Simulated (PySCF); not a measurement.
C2H3O2, charge -1, singlet, geometry from GFN2-xTB (a state made from the parent by changing its charge) (in this run its highest filled SCF level lies above zero, so its values depend strongly on the basis, on diffuse functions most of all), with bond 3-2 at 1.3 times its length. Base run: TPSS/6-31G** in PySCF.

Geometry (Å):
```xyz
7

C     -1.3406    -0.2597    -0.0113
C      0.2163     0.0394    -0.0005
O      1.1789    -1.2510    -0.0633
O      0.5250     1.2383     0.0604
H     -1.7599     0.0098     0.9582
H     -1.5238    -1.3157    -0.2042
H     -1.8239     0.3464    -0.7769
```
Charge -1, spin multiplicity 1.
All else is at PySCF's defaults.
Base energy -228.46171 Eh.

Variants of this job, named by their change:

| change | ΔE vs base (µEh) | SCF cycles | outcome |
|---|---|---|---|
| base | 0.0 | 13 | converged |
| init_guess = huckel | 0.0 | 14 | converged |
| diis = off (with mf.max_cycle = 100) | - | 100 | not converged |
| init_guess = 1e | 0.0 | 17 | converged |
| level_shift = 0.5 (with mf.max_cycle = 100) | 0.0 | 31 | converged |
| init_guess = atom | 0.0 | 13 | converged |
| diis = off; damp = 0.6 (with mf.diis_start_cycle = 200; with mf.max_cycle = 150) | - | 150 | not converged |
| init_guess = mod_huckel | 0.0 | 15 | converged |
| conv_tol_grad = 1e-7 | 0.0 | 17 | converged |
| DIIS = ADIIS | 0.0 | 33 | converged |
| solver = newton; init_guess = 1e | 0.0 | - | converged |
| diis_space = 12 | 0.0 | 13 | converged |
| diis_space = 4 | 0.0 | 17 | converged |
